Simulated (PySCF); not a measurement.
These 5 structures share the formula C2H6O2Si. Computed with PySCF, PBE0-D3(BJ)/def2-SVP geometry optimisation, gas phase. One conformer each; no zero-point energy, no entropy. No frequencies were run at this level. Point groups hold within 0.08 Å.

Question: Order them by energy at this level, lowest first, and give relative energies in kcal/mol.
A. `[CH2:1]1[CH2:2][O:3][SiH2:4][O:5]1` with O5–C1–C2–O3 -35°, C1–C2–O3–Si4 26°, C2–O3–Si4–O5 -10°, O3–Si4–O5–C1 -11°
B. `[CH2:1]=[CH:2][SiH:3]([OH:4])[OH:5]` with C1–C2–Si3–O4 0°, C2–Si3–O4–H -92°, C2–Si3–O5–H -178°
C. `[O:1]=[C:2]([OH:3])[CH2:4][SiH3:5]` with O1–C2–O3–H 0°, O1–C2–C4–Si5 -91°
D. `[CH2:1]=[CH:2][O:3][SiH2:4][OH:5]` with C1–C2–O3–Si4 27°, C2–O3–Si4–O5 -68°, O3–Si4–O5–H 179°
E. `[CH3:1][SiH2:2][O:3][CH:4]=[O:5]` with C1–Si2–O3–C4 180°, Si2–O3–C4–O5 0°

Answer: B (0.0), E (5.9), A (6.8), D (12.8), C (25.1).

As drawn, the lowest has an Si–O bond and a C=C bond outside aromatic rings, which the highest lacks; the highest has a C=O bond and a C(=O)–O unit, which the lowest lacks. Neighbours under 2.5 kcal/mol apart (C[SiH2]OC=O and C1CO[SiH2]O1) can change places with a better method, another conformer or zero-point energy.

```tsv
SMILES	E (Eh)	E rel (kcal/mol)	dipole (D)	point group	A, B, C (MHz)
C=C[SiH](O)O	-519.18833	0.0	1.79	C1	5977, 3095, 2340
C[SiH2]OC=O	-519.17890	5.9	2.45	–	12723, 2206, 1947
C1CO[SiH2]O1	-519.17756	6.8	1.08	C2	6659, 4906, 3090
C=CO[SiH2]O	-519.16794	12.8	1.92	C1	7406, 2888, 2274
O=C(O)C[SiH3]	-519.14841	25.1	1.57	C1	7642, 2304, 2068
```

Question: As an exercise, what shares would exp(−E/RT) give at 1000 K from these electronic energies alone (no entropy, no degeneracies)?

Answer: RT = 1.987 kcal/mol: C=C[SiH](O)O 92.1 %, C[SiH2]OC=O 4.7 %, C1CO[SiH2]O1 3.1 %, C=CO[SiH2]O 0.1 %, O=C(O)C[SiH3] under 0.1 %.

Cost: 5 timed runs behind this (PBE0-D3(BJ)/def2-SVP geometry optimisation; inputs of 11 atoms) took 26 to 56 s of wall time each (median 30 s), on one thread of various Arm Neoverse and Intel Xeon processors (where recorded). Some hosts were shared with other jobs.
